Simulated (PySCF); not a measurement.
Insertion of a multiple bond into an element–hydrogen or element–carbon bond (the π bond opens)

Start structure (CH4BF2N, singlet), relaxed at PBE0-D4/def2-TZVP:

B1  (-0.612, -1.075, -0.007)
H2  (0.412, -1.688, -0.253)
F3  (-1.577, -1.133, -0.988)
F4  (-1.123, -1.277, 1.257)
N5  (-0.161, 0.511, 0.003)
C6  (1.004, 0.942, -0.205)
H7  (-0.889, 1.196, 0.193)
H8  (1.241, 2.002, -0.186)
H9  (1.786, 0.215, -0.409)
(Å)

The step: BHF₂ ([F][BH][F]) + CH₃N ([CH2][NH]) → CH₄BF₂N ([CH3][NH][B]([F])[F]); bonds formed: H2–C6; dative contacts that become bonds: B1–N5; bonds broken: B1–H2. Computed with PySCF 2.14 with density fitting (its default auxiliary sets; JK sets also for MP2 and CCSD(T)) (basis: def2-TZVPP and def2-QZVPP); correlated methods freeze the cores. Extrapolation: Hartree–Fock as exp(−7.88 √X), correlation as X^−2.97. Energies below are by CCSD(T) at an estimated basis limit (MP2 extrapolated from triple and quadruple zeta, plus CCSD(T) − MP2 in triple zeta).

Question: What are the electronic barrier and the energy of the step, from the start structure to the end structure? (An estimate is asked for; the value comes from the calculation.)

Answer: The calculation gives: Barrier 155.9 kJ/mol; step energy -165.8 kJ/mol (downhill); reverse barrier, their difference, 321.7 kJ/mol. Barrier and step energy count from the start structure, the reverse barrier from the end structure.

The saddle point: One imaginary mode of 556i cm⁻¹.
```tsv
pair	start (Å)	saddle (Å)	end (Å)
B1–N5	1.65	1.69	1.39
H2–C6	2.70	1.84	1.09
B1–H2	1.22	1.28	3.24
```

Zero-point energy (harmonic, PBE0-D4): ZPE is 164.6 kJ/mol at the start and 159.6 kJ/mol at the saddle, so the barrier goes from 155.9 to 150.9 kJ/mol.

No T1 diagnostic of these runs exceeds 0.017.

Labels in which every atom is bracketed show which atoms are joined, not bond orders.

For scale, one of the runs: CCSD(T)/def2-TZVPP, 211 basis functions, launched by `OMP_NUM_THREADS=4 python run.py`. The run took 12 min on 4 CPU threads of an Arm Neoverse V2 (shared host), with 3.8 GiB of host memory at its peak.
